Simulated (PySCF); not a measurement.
Compound: [NiCl(CO)3]-, C3ClNiO3 (charge -1 and singlet state).
Geometry (PBE0-D3(BJ)/def2-SVP, Å), atoms numbered from 1 in this order:
```xyz
8
C3ClNiO3 angstrom
Ni     0.015    0.004    0.077
Cl    -0.189    0.248    2.367
C      1.763   -0.103   -0.188
O      2.904   -0.182   -0.331
C     -0.763    1.479   -0.528
O     -1.273    2.455   -0.865
C     -0.869   -1.501   -0.230
O     -1.449   -2.485   -0.385
```

Computed at PBE0/pcSseg-1 (pcSseg-2 on Ni) (PySCF, non-relativistic), with Q(61Ni) = 0.162 b, Q(35Cl) = −0.0817 b, Q(17O) = −0.0256 b: Ni1, 61Ni (I = 3/2): χzz = -5.934 MHz, η = 0.131; Cl2, 35Cl (I = 3/2): χzz = -31.72 MHz, η = 0.004; O4, 17O (I = 5/2): χzz = 1.150 MHz, η = 0.295; O6, 17O (I = 5/2): χzz = 1.170 MHz, η = 0.311.

(1) Where would the pure quadrupole (NQR) lines of 61Ni at Ni1 fall for the rigid, isolated species?

(2) Find the zero-field quadrupole resonance frequencies of 35Cl at Cl2.

(3) Find the zero-field quadrupole resonance frequencies of 17O at O4.

(4) Where would the pure quadrupole (NQR) lines of 17O at O6 fall for the rigid, isolated species?

Results:

(1) From ν = (|χ|/2)√(1 + η²/3): ν = 2.976 MHz (nickel bonded to 3 C and Cl).

(2) From ν = (|χ|/2)√(1 + η²/3): ν = 15.86 MHz (chlorine bonded to Ni). For 37Cl the ratio of quadrupole moments, 0.7881, gives 12.50 MHz.

(3) From the eigenvalues of H = χ/[4I(2I − 1)] × [3Iz² − I(I + 1) + η(Ix² − Iy²)], steps between neighbouring levels, labelled as for η = 0: ±1/2↔±3/2 0.188 MHz, ±3/2↔±5/2 0.339 MHz (oxygen bonded to C).

(4) From the eigenvalues of H = χ/[4I(2I − 1)] × [3Iz² − I(I + 1) + η(Ix² − Iy²)], steps between neighbouring levels, labelled as for η = 0: ±1/2↔±3/2 0.193 MHz, ±3/2↔±5/2 0.345 MHz (oxygen bonded to C).

In a crystal, neighbours and librations shift these lines. The pcSseg-1 basis has no diffuse functions, a weakness for an anion. The small basis limits the accuracy of the gradients. Field gradients at transition-metal nuclei can change strongly with the functional.

These values come from a run that also computed NMR shieldings. Hardware: an Arm Neoverse V2 with one thread, shared host. Cost: 47 s (grids of density and orbitals included), 1.0 GiB resident at most.
